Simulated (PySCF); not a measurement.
Species: Zr(NH2)2(OMe)2, C₂H₁₀N₂O₂Zr (singlet state).
Structure used (PBE0-D3(BJ)/def2-SVP), in Å, numbered top down from 1:
```
atom  x, y, z in Å
Zr1    0.4507    0.2280    0.2548
N2     0.7122    0.9250    2.1622
H3     1.4010    0.5875    2.8314
H4     0.1184    1.6024    2.6354
N5     2.2386    0.4886   -0.7151
H6     2.6197   -0.1031   -1.4500
H7     2.8776    1.2685   -0.5774
O8    -0.9810    1.2992   -0.4826
C9    -1.8583    1.9822   -1.3008
H10   -1.3353    2.7380   -1.9159
H11   -2.6249    2.5100   -0.7047
H12   -2.3871    1.2973   -1.9892
O13    0.0731   -1.6655    0.1362
C14   -0.2604   -2.9982    0.2666
H15    0.4929   -3.5462    0.8622
H16   -0.3275   -3.4910   -0.7208
H17   -1.2379   -3.1232    0.7678
```

ESP-fitted charges (e) from the PBE0/pcSseg-1 (def2-TZVP on Zr) density (PySCF), one withheld:

```csv
atom,bonded to,charge
Zr1,N2 N5 O8 O13,+1.5948
N2,Zr1 H3 H4,?
H3,N2,+0.4008
H4,N2,+0.3871
N5,Zr1 H6 H7,-1.2067
H6,N5,+0.3777
H7,N5,+0.3929
O8,Zr1 C9,-0.4956
C9,O8 H10 H11 H12,-0.1464
H10,C9,+0.0887
H11,C9,+0.1050
H12,C9,+0.0821
O13,Zr1 C14,-0.4725
C14,O13 H15 H16 H17,-0.1982
H15,C14,+0.1089
H16,C14,+0.1147
H17,C14,+0.0882
```

(1) What is the charge on N2?

(2) Add each hydrogen's charge to the atom that carries it.

(3) Across which bond do the charges differ most?

(4) Take the bonds between elements whose Pauling electronegativities differ by more than 0.25. In how many does the more electronegative atom carry the lower charge?

(5) How much positive and how much negative charge does this set hold in all?

Answers

(1) The charges add up to the total charge, 0. The others sum to +1.2215, which leaves -1.2215 e for N2 (nitrogen bonded to Zr and 2 H); the computed value is -1.2217, the difference coming from rounding.

(2) N2 -0.4338, N5 -0.4361, C9 +0.1294, C14 +0.1136. Atoms without hydrogen keep their charges.

(3) Zr1–N2: +1.5948 on Zr1 against -1.2217 on N2, a difference of 2.8165 e. The lower charge is on the more electronegative element of the two (Pauling values: N 3.04, Zr 1.33).

(4) In 16 of 16.

(5) +3.7409 e on 11 atoms and -3.7411 e on 6.

The ESP scheme is a least-squares fit of atom-centred charges to the potential on four shells outside the van der Waals surface, with the total charge fixed. Geometry: PBE0-D3(BJ)/def2-SVP; no solvent, vibrations or thermal averaging. Atoms past krypton carry effective core potentials; spin–orbit coupling is left out.

The PBE0/pcSseg-1 Zr:def2-TZVP NMR shielding run behind this (17 atoms in its input) took 1.8 min on one thread of AMD EPYC, with a peak memory of 1.1 GiB. The host was shared with other jobs.
